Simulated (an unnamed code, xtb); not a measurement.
## CH3AgGa+: which of two structures lies lower

Structure X is a singlet given by its coordinates and structure Y is a singlet given by its coordinates. Both are isolated ions in the gas phase, relaxed with PBE0-D3(BJ)/def2-SVP.

X (Å):

```xyz
6

C     0.3328    0.6490    0.0453
Ag    3.0790   -0.9004   -3.0065
Ga    1.5445   -0.0346   -1.3013
H     0.5365    1.7176    0.2222
H     0.4706    0.0935    0.9872
H    -0.7085    0.5306   -0.2957
```

Close contacts (Å): C1–Ga3 1.94, Ag2–Ga3 2.45, C1–H4 1.10, C1–H5 1.10, C1–H6 1.10.

Y (Å):

```xyz
6

C    -0.2661    1.3766    0.2763
Ag    1.5383    0.2636    0.5088
Ga   -0.5479   -0.2261   -1.5602
H    -0.1387    2.0980    1.1031
H    -1.2088    0.8368    0.4935
H    -0.3521    1.9885   -0.6433
```

Close contacts (Å): C1–Ag2 2.13, C1–Ga3 2.45, Ag2–Ga3 2.98, C1–H4 1.10, C1–H5 1.11, C1–H6 1.11.

Problem. Estimate E(Y) − E(X) at the level CCSD(T)/def2-TZVP.

Solution. Calculated at CCSD(T)/def2-TZVP: E(Y) − E(X) = +21.5 kcal/mol, so structure X lies lower.

How the difference moves with the method:

```
               level              geometry  E(Y) − E(X) (kcal/mol)  departure from the last row (kcal/mol)  job, with rough time for the two
PBE0-D3(BJ)/def2-SVP  PBE0-D3(BJ)/def2-SVP                     +21.5                                     0.0                optimisation, 49 s
        HF/def2-TZVP  PBE0-D3(BJ)/def2-SVP                     +30.6                                    +9.1           part of the CCSD(T) run
       MP2/def2-TZVP  PBE0-D3(BJ)/def2-SVP                     +22.3                                    +0.8           part of the CCSD(T) run
   CCSD(T)/def2-TZVP  PBE0-D3(BJ)/def2-SVP                     +21.5                                                     single point, 3.3 min
```

The levels shown agree on the order. The largest departure from CCSD(T)/def2-TZVP is that of HF/def2-TZVP, 9.1 kcal/mol. Levels run at GFN2-xTB geometries aren't shown.

With harmonic frequencies from PBE0-D3(BJ)/def2-SVP (ideal gas, rigid rotor, one conformer each, 298.15 K, 1 atm): the zero-point term adds −0.3 kcal/mol; ΔH is +21.1 and ΔG +20.1 kcal/mol.

The correlated steps freeze 10 core orbitals; the filled d shell of Ga is correlated; the last core shell of Ag is correlated, in a basis made for valence electrons. Atoms past krypton carry core potentials in the def2 sets and no spin–orbit term is included. Codes used: unnamed code; the last row on 1 thread of Arm Neoverse V1 on a shared host.

Time and hardware: 12 timed runs behind this (inputs of 6 atoms), on one thread of Arm Neoverse V1. The machines were shared, so the times are rough. The unnamed code was a development build.
